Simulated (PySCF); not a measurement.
Screening by computed properties: pick the candidate that meets the target.

All species are isolated and taken at one optimised geometry, non-relativistic unless stated; the electronic structure was computed with PySCF and density fitting.

Dipoles, sizes and rotational constants follow the conformer. The torsions of the flexible species, by atom-mapped SMILES:
- `[CH3:1][O:2][c:3]1[cH:4][cH:5][cH:6][c:7]([F:8])[cH:9]1`: C1–O2–C3–C4 180°
- `[CH2:1]=[CH:2][C@:3]([CH3:4])([F:5])[C:6]#[C:7][CH:8]=[O:9]`: C1–C2–C3–C4 118°
- `[CH2:1]=[C:2]1[CH:3]=[CH:4][C:5]([O:6][CH3:7])=[C:8]1[F:9]`: C4–C5–O6–C7 180°
- `[CH2:1]=[CH:2][CH2:3][CH:4]1[CH2:5][S:6][CH2:7]1`: C1–C2–C3–C4 -118°, C2–C3–C4–C5 178°
- `[CH:1]#[C:2]/[CH:3]=[CH:4]/[C:5](=[O:6])[OH:7]`: C3–C4–C5–O6 0°, H–O7–C5–C4 180°
- `[CH:1]#[C:2][C@@H:3]([CH3:4])[C:5](=[CH2:6])[CH3:7]`: C2–C3–C5–C6 -37°
- `[O:1]=[CH:2][c:3]1[cH:4][cH:5][o:6][cH:7]1`: O1–C2–C3–C4 180°
- `[CH2:1]=[CH:2][C@@H:3]([CH3:4])[C:5]1=[CH:6][CH2:7]1`: C1–C2–C3–C4 122°, C2–C3–C5–C6 -117°

The conformers of `S[C@H]1[C@@H]2CC[C@H]1C2` aren't listed.

Task: Wanted: HOMO energy between -7.4 eV and -7 eV (PBE0/def2-SVPD) and lowest singlet excitation above 5 eV (TDDFT PBE0/def2-SVPD), at GFN2-xTB geometries. Which candidate meets both?
A. `COc1cccc(F)c1`
B. `C=CCC1CSC1`
C. `C=C(Cl)C#N`
D. `C#C/C=C/C(O)=O`
E. `C#C[C@@H](C)C(=C)C`
F. `C=C1C=CC(OC)=C1F`
G. `C=C[C@](C)(F)C#CC=O`

Result: E. Computed values:
| species | HOMO energy | lowest singlet excitation |
| --- | --- | --- |
| C=C(Cl)C#N | -8.41 eV | 5.92 eV |
| C=C[C@](C)(F)C#CC=O | -8.14 eV | 3.81 eV |
| C#C/C=C/C(O)=O | -7.71 eV | 4.36 eV |
| C#C[C@@H](C)C(=C)C | -7.15 eV | 6.60 eV |
| COc1cccc(F)c1 | -6.68 eV | 5.24 eV |
| C=CCC1CSC1 | -6.26 eV | 4.63 eV |
| C=C1C=CC(OC)=C1F | -6.02 eV | 3.05 eV |

Task: Wanted: lowest triplet excitation (Tamm–Dancoff) between 3.25 eV and 3.7 eV (TDA PBE0/def2-SVPD) and HOMO–LUMO gap below 6.7 eV (PBE0/def2-SVPD), at GFN2-xTB geometries. Which candidate meets both?
A. `O=Cc1ccoc1`
B. `C=C1C=CC(OC)=C1F`
C. `C#C[C@@H](C)C(=C)C`
D. `COc1cccc(F)c1`
E. `S[C@H]1[C@@H]2CC[C@H]1C2`
F. `C=C[C@](C)(F)C#CC=O`
G. `C(/C=C/C(=O)O)#C`

Result: A. Computed values:
```
                 species  lowest triplet excitation (Tamm–Dancoff)  HOMO–LUMO gap
        C=C1C=CC(OC)=C1F                                   2.07 eV        4.12 eV
        C(/C=C/C(=O)O)#C                                   2.91 eV        5.38 eV
     C=C[C@](C)(F)C#CC=O                                   3.20 eV        5.96 eV
              O=Cc1ccoc1                                   3.30 eV        5.60 eV
           COc1cccc(F)c1                                   4.08 eV        6.37 eV
      C#C[C@@H](C)C(=C)C                                   4.31 eV        7.47 eV
S[C@H]1[C@@H]2CC[C@H]1C2                                   5.10 eV        7.06 eV
```

Task: Wanted: smallest rotational constant below 1 GHz (GFN2-xTB) and dipole moment below 2 D (PBE0/def2-SVPD), at GFN2-xTB geometries. Which candidate meets both?
A. `C#C/C=C/C(=O)O`
B. `c1(cccc(c1)F)OC`
C. `C=C(Cl)C#N`
D. `o1ccc(C=O)c1`
E. `C[C@](F)(C=C)C#CC=O`
F. `C1CC=1[C@@H](C=C)C`

Result: B. Computed values:
| species | smallest rotational constant | dipole moment |
| --- | --- | --- |
| C[C@](F)(C=C)C#CC=O | 0.723 GHz | 2.61 D |
| c1(cccc(c1)F)OC | 0.888 GHz | 1.47 D |
| C#C/C=C/C(=O)O | 1.092 GHz | 1.75 D |
| C1CC=1[C@@H](C=C)C | 1.451 GHz | 0.79 D |
| o1ccc(C=O)c1 | 1.612 GHz | 3.27 D |
| C=C(Cl)C#N | 2.197 GHz | 3.58 D |

Task: Wanted: electronic spatial extent ⟨r²⟩ about the centre of nuclear charge between 900 bohr² and 1100 bohr² (PBE0/def2-SVPD) and static isotropic polarisability below 88 au (PBE0/def2-SVPD), at GFN2-xTB geometries. Which candidate meets both?
A. `C#C/C=C/C(=O)O`
B. `C1CC=1[C@@H](C=C)C`
C. `C=C(Cl)C#N`
D. `C[C@](F)(C=C)C#CC=O`
E. `o1ccc(C=O)c1`
F. `c1(cccc(c1)F)OC`

Result: A. Computed values:
```csv
species,electronic spatial extent ⟨r²⟩ about the centre of nuclear charge,static isotropic polarisability
C=C(Cl)C#N,511 bohr²,54.4 au
o1ccc(C=O)c1,695 bohr²,62.1 au
C1CC=1[C@@H](C=C)C,877 bohr²,82.0 au
C#C/C=C/C(=O)O,975 bohr²,72.6 au
c1(cccc(c1)F)OC,1235 bohr²,85.3 au
C[C@](F)(C=C)C#CC=O,1591 bohr²,90.5 au
```

Timing: 10 timed runs behind this (TDDFT PBE0/def2-SVPD; inputs of 7 to 17 atoms) took 15 to 98 s of wall time each (median 44 s), on one thread of various Arm Neoverse and Intel Xeon processors (where recorded). Some hosts were shared, so the times are rough.
